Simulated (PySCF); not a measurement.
N₂O, triplet (typed; the unrestricted solution is spin-contaminated), at a GFN2-xTB geometry (a higher spin typed on purpose: for a closed-shell molecule this is an excited state); MP2/6-311G** (PySCF).

PySCF was given this input:
```python
from pyscf import gto, scf, mp

mol = gto.M(
    atom='''
N    -1.11207951    0.18770142   -0.08796653
N    -0.06669695   -0.37241031    0.09662560
O     1.03142941    0.16162027   -0.00757669
''',
    basis='6-311g**',
    spin=2,
    verbose=4,
)

mf = scf.UHF(mol)
mf.kernel()

pt = mp.MP2(mf)
pt.kernel()
print('E(MP2) = %.10f' % pt.e_tot)
```

What the program printed (banner, timings and long lists left out):

```
PySCF version 2.14.0

[INPUT] verbose = 4
[INPUT] num. atoms = 3
[INPUT] num. electrons = 22
[INPUT] charge = 0
[INPUT] spin (= nelec alpha-beta = 2S) = 2
[INPUT] symmetry False subgroup None
[INPUT] Mole.unit = angstrom
[INPUT] Symbol           X                Y                Z      unit          X                Y                Z       unit  Magmom
[INPUT]  1 N     -1.112079510000   0.187701420000  -0.087966530000 AA   -2.101525702641   0.354704276992  -0.166232649828 Bohr   0.0
[INPUT]  2 N     -0.066696950000  -0.372410310000   0.096625600000 AA   -0.126038968844  -0.703753491864   0.182595920622 Bohr   0.0
[INPUT]  3 O      1.031429410000   0.161620270000  -0.007576690000 AA    1.949119101722   0.305418046478  -0.014317869031 Bohr   0.0

nuclear repulsion = 59.5980745595263
number of shells = 24
number of NR pGTOs = 93
number of NR cGTOs = 54
basis = 6-311g**
ecp = {}

******** <class 'pyscf.scf.uhf.UHF'> ********
method = UHF
initial guess = minao
damping factor = 0
level_shift factor = 0
DIIS = <class 'pyscf.scf.diis.CDIIS'>
diis_start_cycle = 1
diis_space = 8
diis_damp = 0
SCF conv_tol = 1e-09
SCF conv_tol_grad = None
SCF max_cycles = 50
direct_scf = True
direct_scf_tol = 1e-13
number electrons alpha = 12  beta = 10
Set gradient conv threshold to 3.16228e-05
init E= -184.033178736869

cycle= 1 E= -183.500734656522  delta_E= 0.532  |g|= 0.53  |ddm|= 1.43
cycle= 2 E= -183.583836383219  delta_E= -0.0831  |g|= 0.408  |ddm|= 0.539
cycle= 3 E= -183.643456815336  delta_E= -0.0596  |g|= 0.0828  |ddm|= 0.223
cycle= 4 E= -183.652869435511  delta_E= -0.00941  |g|= 0.0541  |ddm|= 0.098
cycle= 5 E= -183.658456831945  delta_E= -0.00559  |g|= 0.033  |ddm|= 0.0844
cycle= 6 E= -183.660812551328  delta_E= -0.00236  |g|= 0.0215  |ddm|= 0.0533
cycle= 7 E= -183.662222319905  delta_E= -0.00141  |g|= 0.00944  |ddm|= 0.0578
cycle= 8 E= -183.662504191141  delta_E= -0.000282  |g|= 0.00679  |ddm|= 0.0241
cycle= 9 E= -183.662689367248  delta_E= -0.000185  |g|= 0.00634  |ddm|= 0.0157
cycle= 10 E= -183.662871891351  delta_E= -0.000183  |g|= 0.00625  |ddm|= 0.0143
cycle= 11 E= -183.663066390252  delta_E= -0.000194  |g|= 0.00619  |ddm|= 0.0153
cycle= 12 E= -183.663476621754  delta_E= -0.00041  |g|= 0.00596  |ddm|= 0.0331
cycle= 13 E= -183.664515076907  delta_E= -0.00104  |g|= 0.00454  |ddm|= 0.157
cycle= 14 E= -183.663649615093  delta_E= 0.000865  |g|= 0.00643  |ddm|= 0.142
cycle= 15 E= -183.664491822775  delta_E= -0.000842  |g|= 0.00206  |ddm|= 0.0987
cycle= 16 E= -183.664542805981  delta_E= -5.1e-05  |g|= 0.000708  |ddm|= 0.0349
cycle= 17 E= -183.664542600497  delta_E= 2.05e-07  |g|= 0.000658  |ddm|= 0.0152
cycle= 18 E= -183.664547316001  delta_E= -4.72e-06  |g|= 5.64e-05  |ddm|= 0.00839
cycle= 19 E= -183.664547301057  delta_E= 1.49e-08  |g|= 7.04e-05  |ddm|= 0.000178
cycle= 20 E= -183.664547302043  delta_E= -9.86e-10  |g|= 6.38e-05  |ddm|= 0.00145
cycle= 21 E= -183.664547340932  delta_E= -3.89e-08  |g|= 1.51e-05  |ddm|= 0.000892
cycle= 22 E= -183.664547342943  delta_E= -2.01e-09  |g|= 5.31e-06  |ddm|= 0.000228
cycle= 23 E= -183.664547343217  delta_E= -2.75e-10  |g|= 4.49e-07  |ddm|= 5.67e-05
Extra cycle  E= -183.664547343218  delta_E= -5.4e-13  |g|= 3.25e-07  |ddm|= 5.34e-07
converged SCF energy = -183.664547343218  <S^2> = 2.1743176  2S+1 = 3.114044

******** <class 'pyscf.mp.ump2.UMP2'> ********
nocc = (np.int64(12), np.int64(10)), nmo = (54, 54)
E(UMP2) = -184.171546043423  E_corr = -0.506998700205025
E(SCS-UMP2) = -184.159336122181  E_corr = -0.494788778963575
E_corr(same-spin) = -0.131088070710525
E_corr(oppo-spin) = -0.3759106294945
E(MP2) = -184.1715460434
```
